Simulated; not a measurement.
Reaction (ligand exchange at a B–C bond): `BC=C=C=S` + `F[SiH2]N[SiH3]` → `BN([SiH3])[SiH2]F` + `C=C=C=S`

Program: an electronic-structure code. Geometries: PBE0-D4/def2-TZVP. ΔE: electronic, gas phase. CCSD(T)/CBS is the MP2 limit (def2-TZVPP, def2-QZVPP) plus CCSD(T) − MP2 in def2-TZVPP, frozen cores. This one scheme is used for every species. Functionals use def2-TZVPP. B3LYP here is the variant with VWN-RPA as its local correlation; programs differ in this. Each species was taken in one conformer, which may not be the lowest.

```
             level  ΔE (kJ/mol)  difference from CCSD(T)/CBS
            PBE-D4        -97.7                          0.5
         r2SCAN-D4        -98.3                         -0.1
           PBE0-D4        -97.4                          0.8
          B3LYP-D4        -98.3                         -0.1
           ωB97X-V        -98.2                          0.0
           ωB97M-V       -100.0                         -1.8
            B2PLYP        -96.1                          2.1
               PBE        -94.6                          3.6
            r2SCAN        -97.7                          0.5
              PBE0        -94.8                          3.4
             B3LYP        -93.2                          5.0
     HF/def2-TZVPP        -91.0                          7.2
    MP2/def2-TZVPP        -99.5                         -1.3
SCS-MP2/def2-TZVPP        -97.5                          0.7
   CCSD/def2-TZVPP        -97.8                          0.4
CCSD(T)/def2-TZVPP        -99.4                         -1.2
     HF/def2-QZVPP        -91.1                          7.1
    MP2/def2-QZVPP        -98.8                         -0.6
SCS-MP2/def2-QZVPP        -96.8                          1.4
      HF/CBS(def2)        -91.1                          7.1
     MP2/CBS(def2)        -98.2                          0.0
    CCSD/CBS(def2)        -96.5                          1.7
       CCSD(T)/CBS        -98.2                            0
```

Largest T1 diagnostic among the species: 0.019.

In def2-TZVPP, CCSD(T) changes the Hartree–Fock value by −8.4 kJ/mol (the triples alone add −1.6 kJ/mol) and MP2 changes it by −8.4 kJ/mol. The D4 term adds −5.1 kJ/mol with B3LYP and −2.7 kJ/mol with PBE0; it sums over pairs of atoms, weighted by their polarisabilities, and B3LYP, whose exchange is more repulsive, gets the larger term.

CCSD(T)/CBS has its own doubt, a few kJ/mol and more with outer-core shells, so smaller differences from it don't rank the levels.

Wall-clock times of runs on species here (6 to 12 atoms): PBE0-D4/def2-TZVPP single point (4 runs), 1.9 to 4.1 s each on 2 to 4 threads; r2SCAN-D4/def2-TZVPP single point (4 runs), 4.3 to 6 s each on 2 to 4 threads; wB97X-V/def2-TZVPP single point (4 runs), 5.5 to 8.5 s each on 2 to 4 threads; CCSD(T)/def2-QZVPP single point, 13 s on one NVIDIA H100 GPU, with 2 threads; MP2/def2-QZVPP single point (3 runs), 12 to 39 s each on 2 to 4 threads; PBE0-D4/def2-TZVP vibrational analysis (3 runs), 46 s to 1.9 min each on 2 threads, plus one NVIDIA H100 GPU for one of the runs. They ran on various AMD EPYC, Arm Neoverse and Intel Xeon processors. The hosts and some GPUs were shared, so the times are rough. The program was a development build.
